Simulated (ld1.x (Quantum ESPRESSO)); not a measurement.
Reading a pseudo-wave (Fm (Z = 100))

Columns: radius, all-electron u(r) and pseudo u(r) of the 6p shell (level -31.75 eV) of fermium in the configuration [Xe] 4f14 5d10 5f12 6s2 6p6 6d0 7s1 7p0; PBE, scalar-relativistic, ultrasoft scheme, ld1.x (Quantum ESPRESSO) 7.5.

| r (bohr) | all-electron | pseudo |
| --- | --- | --- |
| 0.230 | 0.3280 | 0.0237 |
| 0.460 | -0.4211 | 0.0903 |
| 0.690 | -0.2037 | 0.1877 |
| 0.920 | 0.4372 | 0.2986 |
| 1.150 | 0.8206 | 0.4036 |
| 1.380 | 0.9295 | 0.4854 |
| 1.610 | 0.8796 | 0.5320 |
| 1.840 | 0.7615 | 0.5385 |
| 2.070 | 0.6265 | 0.5076 |
| 2.300 | 0.4992 | 0.4485 |
| 2.530 | 0.3894 | 0.3738 |
| 2.760 | 0.2994 | 0.2967 |
| 2.990 | 0.2276 | 0.2276 |
| 3.220 | 0.1717 | 0.1717 |
| 3.450 | 0.1287 | 0.1287 |
| 3.680 | 0.0959 | 0.0959 |
| 3.910 | 0.0712 | 0.0712 |
| 4.140 | 0.0526 | 0.0526 |
| 4.370 | 0.0387 | 0.0387 |
| 4.600 | 0.0285 | 0.0285 |
| 4.830 | 0.0209 | 0.0209 |
| 5.060 | 0.0152 | 0.0152 |
| 5.290 | 0.0111 | 0.0111 |
| 5.520 | 0.0081 | 0.0081 |
| 5.750 | 0.0059 | 0.0059 |
| 5.980 | 0.0043 | 0.0043 |

(1) How many radial nodes do the two functions have?

(2) At about which radius was the pseudo-wave matched?

(3) Is the pseudo-wave norm-conserving?

Answers

(1) The all-electron 6p function has n − l − 1 = 4 (the table is too coarse to show those close to the nucleus); the pseudo-wave has 0, since the states of the same l below it are removed with the core.

(2) 3.20 bohr, where the columns begin to agree (steps of 0.23 bohr).

(3) No, it belongs to an ultrasoft set: the norm inside the radius is not constrained, and the difference is carried by the augmentation charge.

Run time: the run behind this took 1.8 s on one thread (processor not recorded).
